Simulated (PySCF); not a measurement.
**Cf⁶⁴⁺: ionisation energy**

Cf⁶⁴⁺ [Ar] 3d10 4s2 4p4 [4p1/2^2 4p3/2^2, M_J = 2] → Cf⁶⁵⁺ [Ar] 3d10 4s2 4p3 [4p1/2^2 4p3/2^1, M_J = 3/2], as a difference of total energies. Calculation: PySCF 2.14, in an even-tempered Gaussian basis (15 s from 12 bohr⁻², ratio 2.8; 14 p from 16 bohr⁻², ratio 2.8; 8 d from 28 bohr⁻², ratio 2.8; 4 f from 66 bohr⁻², ratio 3); the two-component X2C-1e Hamiltonian. Correlated levels: [Ne] frozen; the 76 highest virtual spinors dropped. "Screened" scales the spin-orbit matrix elements by Boettger's factors to mimic the two-electron term; Breit and QED terms are absent.

| method | ionisation energy (eV) |
| --- | --- |
| GHF (spin-free) | 4589.4 |
| GMP2 (spin-free) | 4590.8 |
| GHF (screened spin-orbit) | 4486.9 |
| GMP2 (screened spin-orbit) | 4487.8 |

Breit and QED terms and the two-electron picture change are absent.

The spin-free rows relax to the high-spin LS determinant and lack the spin-orbit shift.

The labels give the starting determinants; with spin-orbit coupling the two ends relaxed to ⟨J²⟩ = 6.00, ⟨L²⟩ = 3.50, ⟨S²⟩ = 1.56 and ⟨J²⟩ = 3.75, ⟨L²⟩ = 2.79, ⟨S²⟩ = 1.62.

For comparison: 4494 ± 24 eV (theoretical estimate listed by NIST; NIST Atomic Spectra Database, ionization energies).
